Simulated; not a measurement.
Molecule: CN (charge 0, doublet). 
Geometry from a B3LYP-D3(BJ)/def2-TZVP optimisation:
SMILES: [N+]#[C-]
```xyz
2

C      0.0000     0.0000    -0.6258
N      0.0000     0.0000     0.5364
```
Charge 0, spin multiplicity 2.

Basis-set convergence of Hartree-Fock and MP2 correlation energies (hartree) with the program. Correlated levels leave the core frozen unless marked. Open shells are spin-unrestricted. No spin-orbit coupling. Non-relativistic.

The UHF reference is spin-contaminated (<S^2> 0.37 over the pure value in the largest basis). The T1 diagnostic of CCSD in the largest basis is 0.086, which is high, so coupled-cluster results for this state are less sure than usual. The program attaches cautions to coupled-cluster runs of this state: large orbital response.

```
basis    functions      E(HF)  E(corr, MP2)
-------  ---------  ---------  ------------
cc-pVDZ         28  -92.21304      -0.22406
cc-pVTZ         60  -92.23520      -0.27648
cc-pVQZ        110  -92.24165      -0.29568
cc-pV5Z        182  -92.24290      -0.30349
```

Extrapolating the two largest sets (X = 4 and 5) as X^-3: E(corr) = (125·(-0.30349) - 64·(-0.29568))/61 = -0.3117 Eh, an estimate of the basis-set limit. The largest set recovers 97.4 % of it, the smallest 71.9 %.
